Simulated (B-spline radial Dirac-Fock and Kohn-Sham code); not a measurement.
These are calculated numbers from a radial finite-basis atomic code; the model is relaxed Dirac-Fock hole states (ΔSCF) with Breit and QED corrections and a finite nucleus. Free neutral atoms.

Task: Order these X-ray lines by photon energy, lowest first.
A. Rh Lη
B. No Mζ2
C. Pd Lβ3
D. Rh Lβ3
E. Cs Lα1
F. Sb Lβ6

Result: A (2517.1 eV), D (2919.2 eV), C (3076.2 eV), B (3135.5 eV), F (3971.5 eV), E (4286.8 eV).
